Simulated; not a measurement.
Relaxations of different proposals for one formula. HfF2(OH)2. Multiplicity 1 throughout.

Level of theory: B3LYP (VWN5)/def2-TZVP with def2 ECPs, restricted as run.

|  | start | first stationary point | final structure | point group | ΔE (kcal/mol) |
|---|---|---|---|---|---|
| A | square planar, trans F/O, F/O | minimum | same bonds, tetrahedral | C2v | 0.0 |
| B | square pyramidal with the centre at the apex | minimum | same bonds, tetrahedral | C2v | 0.0 |
| C | square pyramidal with the centre at the apex | minimum | same bonds, tetrahedral | C2v | 0.0 |
| D | seesaw, trans F/F | minimum | same bonds, tetrahedral | C2v | 0.0 |
| E | tetrahedral | minimum | same bonds, tetrahedral | C2v | 0.0 |
| F | square planar, trans F/O, F/O | minimum | same bonds, tetrahedral | C2v | 0.0 |
| G | trigonal monopyramidal, O at the apex | minimum | same bonds, tetrahedral | C2v | 0.0 |

ΔE is the electronic energy of the final structure above the lowest one found. Bonds are judged by distance (1.2 times the sum of covalent radii, 1.32 for bridging hydrogen, 1.5 where pieces are held stiffly; atoms across a flat four-ring of two O, N, S or halogen bridges, and doubly bridged s-block atoms, are not joined). An optimiser finds the nearest stationary point, so a lower structure may exist.
Spin–orbit coupling is left out, which matters for heavy atoms.
